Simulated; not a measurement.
A set of 12 reactions (hydrogenolysis), with CCSD(T)/CBS values in kJ/mol:

```csv
reaction,ΔE
`[AlH2][SiH2]CS[SiH3]` + H₂ → `CS[SiH3]` + `[AlH2][SiH3]`,14.4
`B/C=C/[Se][SiH3]` + H₂ → `BC=C` + `[SiH3][SeH]`,-45.1
`[CH3][Al]([F])[CH2]F` + H₂ → `F[CH2][AlH][F]` + CH₄,-13.1
`C#C[SiH2]CN` + H₂ → `NC[SiH3]` + `C#C`,23.6
`[SiH3]B1C[SiH]1[SiH3]` + H₂ → `[SiH3][SiH]1BC1` + SiH₄,-15.6
`BN[SiH2]CO` + H₂ → `BN[SiH3]` + CH₃OH,-34.1
`N#C[Si](C#N)(C#N)C#N` + H₂ → `N#C[SiH](C#N)C#N` + `C#N`,-14.3
`[CH3][Ge]([NH2])([F])[SH]` + H₂ → `[CH3][GeH]([NH2])[SH]` + H–F,58.4
`BSC(=C)Cl` + H₂ → `BSC=C` + HCl,-89.6
`FCOC(F)F` + H₂ → `FCOCF` + H–F,-59.1
`CCN[SiH2]Cl` + H₂ → `CN[SiH2]Cl` + CH₄,-58.4
`F[SiH2]B1CO[SiH2]1` + H₂ → `B1CO[SiH2]1` + `F[SiH3]`,-29.1
```

Isolated molecules relaxed with PBE0-D4/def2-TZVP; ΔE leaves out vibrations. CCSD(T)/CBS adds triple-zeta CCSD(T) − MP2 to the extrapolated MP2 energy (def2 sets, frozen cores). This one scheme is used for every species. Functionals use def2-TZVPP. B3LYP here is the variant with VWN-RPA as its local correlation; programs differ in this. For Ge, Se outer-core shells are correlated without core-valence functions, which leaves a few kJ/mol of doubt a bond. Scalar relativity is left out up to krypton. Each species was taken in one conformer, which may not be the lowest. Close contacts that the SMILES don't draw, and that count in the energies: S···Al 2.52 Å in `[AlH2][SiH2]CS[SiH3]`.

Q: Give the mean, mean absolute and largest difference (level minus CCSD(T)/CBS, kJ/mol) for: PBE-D4, r2SCAN-D4, ωB97X-V, ωB97M-V, r2SCAN, PBE0, B3LYP, HF/def2-TZVPP, MP2/def2-TZVPP, CCSD/def2-TZVPP, CCSD(T)/def2-TZVPP, HF/def2-QZVPP, SCS-MP2/def2-QZVPP, HF/CBS(def2). (An estimate is asked.)

A: The calculation gave: 
| level | mean | mean absolute | largest |
| --- | --- | --- | --- |
| PBE-D4 | 8.2 | 8.2 | 17.9 |
| r2SCAN-D4 | 6.7 | 7.0 | 20.2 |
| ωB97X-V | -0.9 | 4.7 | 14.8 |
| ωB97M-V | 0.2 | 3.5 | 13.6 |
| r2SCAN | 4.9 | 5.7 | 19.8 |
| PBE0 | -3.4 | 5.1 | -10.4 |
| B3LYP | -8.9 | 11.0 | -31.9 |
| HF/def2-TZVPP | -25.4 | 27.3 | -57.7 |
| MP2/def2-TZVPP | 4.2 | 4.7 | 12.1 |
| CCSD/def2-TZVPP | -6.8 | 7.4 | -15.3 |
| CCSD(T)/def2-TZVPP | -1.1 | 2.3 | 5.8 |
| HF/def2-QZVPP | -25.5 | 27.5 | -58.2 |
| SCS-MP2/def2-QZVPP | -1.1 | 3.6 | -8.4 |
| HF/CBS(def2) | -25.5 | 27.5 | -58.2 |

The largest T1 diagnostic in the set is 0.015, for `[SiH3]B1C[SiH]1[SiH3]` (customary mark 0.02).

CCSD(T)/CBS is a level of theory with its own doubt, and the functionals carry their triple-zeta basis error, so these figures describe this set and don't rank the functionals.

Wall times of runs on species here (2 to 14 atoms): PBE0-D4/def2-TZVPP single point (35 runs), 0.05 to 7.5 s each on 2 to 4 threads, plus one NVIDIA H100 GPU for one of the runs; B97M-V/def2-TZVPP single point (27 runs), 0.15 to 14 s each on 2 to 4 threads, plus one NVIDIA H100 GPU for one of the runs; MP2/def2-QZVPP single point (25 runs), 3.7 to 48 s each on 2 to 4 threads, plus one NVIDIA H100 GPU for 2 of the runs; PBE0-D4/def2-TZVP vibrational analysis (27 runs), 0.15 s to 3.5 min each on 2 to 4 threads, plus one NVIDIA H100 GPU for one of the runs. They ran on various AMD EPYC, Arm Neoverse and Intel Xeon processors (where recorded). Some hosts and some GPUs were shared, and the program was a development build.
